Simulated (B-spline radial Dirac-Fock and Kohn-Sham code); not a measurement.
X-ray lines that fill the 2p3/2 vacancy in Bk²⁺

System: the Bk²⁺ ion, configuration [Rn] 5f9.

Level of theory: a relativistic independent-particle model: LDA orbitals of the hole state, radiative multipoles to third order, Auger rates from the Coulomb interaction with a continuum orbital, Dirac-Fock energies; a radial finite-basis atomic code.

```
 line  multipole  energy (eV)  rate (s⁻¹)  share (%)
L3-M1         E1      12880.6    3.39e+14       4.88
L3-M2         E2      13287.0    4.49e+12     0.0645
L3-M3         E2      14449.5    4.11e+12     0.0591
L3-M4         E1      15079.4    5.27e+14       7.57
L3-M5         E1      15305.1    4.63e+15       66.5
L3-N1         E1      17679.5    8.79e+13       1.26
L3-N4         E1      18475.1    1.08e+14       1.55
L3-N5         E1      18531.7    9.94e+14       14.3
L3-N6         E2      18921.9    1.71e+12     0.0246
L3-N7         E2      18936.8    9.37e+12      0.135
L3-O1         E1      19029.5    2.36e+13      0.340
L3-O4         E1      19299.3    2.21e+13      0.318
L3-O5         E1      19311.0    2.04e+14       2.94
L3-P1         E1      19376.6    4.77e+12     0.0685
```

The listed lines hold 99.9 % of the radiative rate. The radiative width is 4.58 eV in the length form and 4.65 eV in the velocity form; the two differ because the transition energies are not eigenvalue differences of the potential that gave the orbitals.

Values without a named source are computed, but for edge energies of neutral atoms, which are taken from tables.
